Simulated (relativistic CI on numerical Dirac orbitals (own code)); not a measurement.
## Sensitivity of the levels of Np V to α

Calculated at this level of theory: Dirac-Coulomb-Breit CI, KLI orbitals optimised for each configuration, valence Slater integrals scaled by 0.85, P86 correlation energy added to each configuration, derivatives by finite differences, QED left out (own radial code, finite nucleus).

Configurations in the expansion (outside the closed core [Rn]): 5f3, 5f2.6d, 5f.6d2, 5f2.7s, 5f2.7p, 5f.6d.7s, 5f2.7d, 5f2.6f. Levels of other configurations are missing.

With x = (α/α₀)² − 1 an excitation energy changes as ω = ω₀ + qx; K = 2q/ω₀ is the relative enhancement. Terms are leading LS components, so labels can repeat.

Lowest level 5f3 4I°_9/2.

| Level | ω₀ (cm⁻¹) | q (cm⁻¹) |
| --- | --- | --- |
| 5f3 4I°_11/2 | 5351.8 | 4430 |
| 5f3 4I°_13/2 | 10136.5 | 7391 |
| 5f3 4F°_3/2 | 10917.9 | -1026 |
| 5f3 2H°_9/2 | 12937.9 | 2128 |
| 5f3 4I°_15/2 | 14423.9 | 9315 |
| 5f3 4F°_5/2 | 14504.3 | 2090 |
| 5f3 4S°_3/2 | 15770.5 | 2979 |
| 5f3 4F°_7/2 | 16136.2 | 3103 |
| 5f3 4G°_5/2 | 17137.0 | 378.8 |
| 5f3 4G°_7/2 | 19470.4 | 3596 |
| 5f3 4F°_9/2 | 20134.8 | 7085 |
| 5f3 2H°_11/2 | 20740.9 | 6719 |
| 5f3 2K°_13/2 | 21124.4 | 4509 |

At this charge configurations can still be misplaced by up to about 7 % of their energy. Levels and lines within the n = 5 or 6 shells can be off by up to 10 % or somewhat more, and those that change n by about 2 %, since core polarisation is missing.

Task: Which transition from the lowest level has the largest |K|?

Result: 5f3 4I°_11/2 at 5351.8 cm⁻¹, K = 1.66.
